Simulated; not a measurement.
# Ligand exchange: C2H7FSi + C2H8InN → C2H9NSi + C2H6FIn

Gas-phase species: C2H7FSi `CC[SiH2]F`, singlet; C2H8InN `C[CH2][InH][NH2]`, singlet; C2H9NSi `CC[SiH2]N`, singlet; C2H6FIn `C[CH2][InH][F]`, singlet. The partners trade F for NH2: Si–F and In–NH2 bonds give way to Si–NH2 and In–F.

Shapes, held fixed at every level: PBE0-D4/def2-TZVP. Flexible molecules stand in one conformer, not always the lowest. Programs: an electronic-structure code. The zero-point and thermal change to 298 K, harmonic and unscaled (PBE0-D4/def2-TZVP), is +0.3 kJ/mol.

Q: Estimate ΔH(298 K) of this reaction.

A: The highest level, CCSD(T)/def2-TZVPP, gives ΔH(298 K) = +32.0 kJ/mol; the levels span +20.4 to +33.9. The column of differences is taken from that level and isn't an error. No measured value is set beside it here. For atoms past krypton def2 sets carry core potentials with scalar relativity. Outer-core shells of In are correlated, in sets that cover them unevenly.

| level | kind | ΔH(298 K) (kJ/mol) | less CCSD(T)/def2-TZVPP |
| --- | --- | --- | --- |
| r2SCAN-D4/def2-TZVPP | meta-GGA | +20.5 | -11.5 |
| B3LYP-D4/def2-TZVPP | global hybrid | +21.3 | -10.7 |
| PBE0-D4/def2-TZVPP | global hybrid | +20.8 | -11.2 |
| wB97M-V/def2-TZVPP | range-separated hybrid | +24.4 | -7.6 |
| B2PLYP/def2-TZVPP | double hybrid | +25.8 | -6.2 |
| MP2/def2-TZVPP | perturbation theory | +33.9 | +1.9 |
| CCSD/def2-SVP | coupled cluster or CI | +20.4 | -11.6 |
| CCSD(T)/def2-TZVPP | coupled cluster or CI | +32.0 | 0.0 |

Run times: 32 timed runs behind this (inputs of 10 to 13 atoms) took 1.6 s to 5.8 min of wall time each (median 4.9 s), on 2 to 4 threads of various AMD EPYC, Arm Neoverse and Intel Xeon processors (where recorded), plus one NVIDIA H100 GPU for 2 of the runs. Some hosts and some GPUs were shared with other jobs. The program was a development build.
